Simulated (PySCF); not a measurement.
C₃H₉O₄Si, charge -1, singlet, at a GFN2-xTB geometry (a state made from the parent by changing its charge) (in this run its highest filled SCF level lies above zero, so its values depend strongly on the basis, on diffuse functions most of all); PySCF with CCSD/STO-3G.

The PySCF input:
```python
from pyscf import gto, scf, cc

mol = gto.M(
    atom='''
C    -0.28071699    2.27170060    0.27449872
O    -0.09760462    1.29720754   -0.68989778
Si    0.05791588   -0.33604541   -0.25867133
O     0.25046970   -1.21306027   -1.50309401
O    -1.24524834   -0.63426799    0.75526877
C    -2.44777024   -0.79704826    0.10866932
O     1.23254140   -0.35197576    0.93919993
C     2.52287744   -0.23933130    0.47770883
H    -0.36587870    3.24610308   -0.22545273
H    -1.19256683    2.09516575    0.86064947
H     0.56230897    2.30876910    0.97763746
H    -2.76528905    0.13096642   -0.38754502
H    -2.37671790   -1.56670478   -0.66713248
H    -3.21346606   -1.08705624    0.83898582
H     3.21836406   -0.36828278    1.31641569
H     2.70036910    0.74363719    0.01873827
H     2.73444798   -0.99311638   -0.28797457
''',
    basis='sto-3g',
    charge=-1,
    verbose=5,
)

mf = scf.RHF(mol)
mf.kernel()

mycc = cc.CCSD(mf)
mycc.iterative_damping = 0.8
mycc.kernel()
print('E(CCSD) = %.10f' % mycc.e_tot)
```

Output, abridged:

```
PySCF version 2.14.0

[INPUT] verbose = 5
[INPUT] max_memory = 4000
[INPUT] num. atoms = 17
[INPUT] num. electrons = 74
[INPUT] charge = -1
[INPUT] spin (= nelec alpha-beta = 2S) = 0
[INPUT] symmetry False subgroup None
[INPUT] Mole.unit = angstrom
[INPUT] Symbol           X                Y                Z      unit          X                Y                Z       unit  Magmom
[...]
[INPUT] ---------------- BASIS SET ----------------
[INPUT] l, kappa, [nprim/nctr], expnt,             c_1 c_2 ...
[INPUT] C
[...]
                                13.045096         0.53532814
                                3.5305122         0.44463454
[...]
                                0.6834831         0.39951283
                                0.2222899         0.70011547
[...]
                                0.6834831         0.60768372
                                0.2222899         0.39195739
[INPUT] O
[...]
                                23.808861         0.53532814
                                6.4436083         0.44463454
[...]
                                1.1695961         0.39951283
                                0.380389          0.70011547
[...]
                                1.1695961         0.60768372
                                0.380389          0.39195739
[INPUT] Si
[...]
                                74.28083305       0.5353281423
                                20.10329229       0.4446345422
[...]
                                5.389706871       0.3995128261
                                1.752899952       0.7001154689
[...]
                                0.4125648801      0.2255954336
                                0.1614750979      0.900398426
[...]
                                5.389706871       0.6076837186
                                1.752899952       0.3919573931
[...]
                                0.4125648801      0.5951670053
                                0.1614750979      0.462001012
[INPUT] H
[...]
                                0.62391373        0.53532814
                                0.1688554         0.44463454

nuclear repulsion = 524.818173969679
number of shells = 35
number of NR pGTOs = 159
number of NR cGTOs = 53
basis = sto-3g
ecp = {}

******** <class 'pyscf.scf.hf.RHF'> ********
method = RHF
initial guess = minao
damping factor = 0
level_shift factor = 0
DIIS = <class 'pyscf.scf.diis.CDIIS'>
diis_start_cycle = 1
diis_space = 8
diis_damp = 0
SCF conv_tol = 1e-09
SCF conv_tol_grad = None
[...]
 -4.21333744e-01 -4.11615599e-01 -4.06185007e-01 -3.91555386e-01
 -3.84050878e-01 -3.64927988e-01 -3.31392929e-01 -2.81154012e-01
 -1.99208031e-01 -1.88931337e-01 -1.78110187e-01 -1.23385489e-01
 -1.14308122e-01 -1.10515744e-01 -3.69828926e-02  2.23212040e-02
  2.30270335e-02  7.07804545e-01  7.58721313e-01  7.83081280e-01
  8.51348055e-01  8.56007201e-01  8.59454861e-01  8.61048233e-01
  8.67538641e-01  8.78750709e-01  8.82288126e-01  8.88674318e-01
  9.02779886e-01  9.44492810e-01  9.52755586e-01  9.83351143e-01
  1.10482806e+00]
E1 = -2031.0671452724612  E2 = 807.9233929353918  Ecoul = 881.454588950872  Exc = -73.53119601548019
Extra cycle  E= -698.32557836739  delta_E= -7.05e-12  |g|= 1.37e-06  |ddm|= 7.47e-06
converged SCF energy = -698.32557836739

******** <class 'pyscf.cc.ccsd.CCSD'> ********
CC2 = 0
CCSD nocc = 37, nmo = 53
max_cycle = 50
direct = 0
conv_tol = 1e-07
conv_tol_normt = 1e-05
diis_space = 6
diis_start_cycle = 0
diis_start_energy_diff = 1e+09
Init t2, MP2 energy = -698.65497251997  E_corr(MP2) -0.329394152580163
Init E_corr(CCSD) = -0.329394152581052
cycle = 1  E_corr(CCSD) = -0.367071138355776  dE = -0.0376769858  norm(t1,t2) = 0.0941929
cycle = 2  E_corr(CCSD) = -0.390076978843301  dE = -0.0230058405  norm(t1,t2) = 0.0353947
cycle = 3  E_corr(CCSD) = -0.408328291749423  dE = -0.0182513129  norm(t1,t2) = 0.0188791
cycle = 4  E_corr(CCSD) = -0.410171737042323  dE = -0.00184344529  norm(t1,t2) = 0.00392764
cycle = 5  E_corr(CCSD) = -0.409846769023689  dE = 0.000324968019  norm(t1,t2) = 0.00185493
cycle = 6  E_corr(CCSD) = -0.409868266964513  dE = -2.14979408e-05  norm(t1,t2) = 0.000391921
cycle = 7  E_corr(CCSD) = -0.409861682844765  dE = 6.58411975e-06  norm(t1,t2) = 0.0001614
cycle = 8  E_corr(CCSD) = -0.409858542027775  dE = 3.14081699e-06  norm(t1,t2) = 5.65827e-05
cycle = 9  E_corr(CCSD) = -0.40985691844659  dE = 1.62358119e-06  norm(t1,t2) = 2.67247e-05
cycle = 10  E_corr(CCSD) = -0.409856404352188  dE = 5.14094402e-07  norm(t1,t2) = 6.454e-06
cycle = 11  E_corr(CCSD) = -0.40985612175255  dE = 2.82599638e-07  norm(t1,t2) = 3.3612e-06
cycle = 12  E_corr(CCSD) = -0.409855913204395  dE = 2.08548156e-07  norm(t1,t2) = 1.46152e-06
cycle = 13  E_corr(CCSD) = -0.409855794761097  dE = 1.18443298e-07  norm(t1,t2) = 6.53115e-07
cycle = 14  E_corr(CCSD) = -0.409855782155958  dE = 1.26051386e-08  norm(t1,t2) = 2.34657e-07
CCSD converged
E(CCSD) = -698.7354341495459  E_corr = -0.4098557821559584
E(CCSD) = -698.7354341495
```
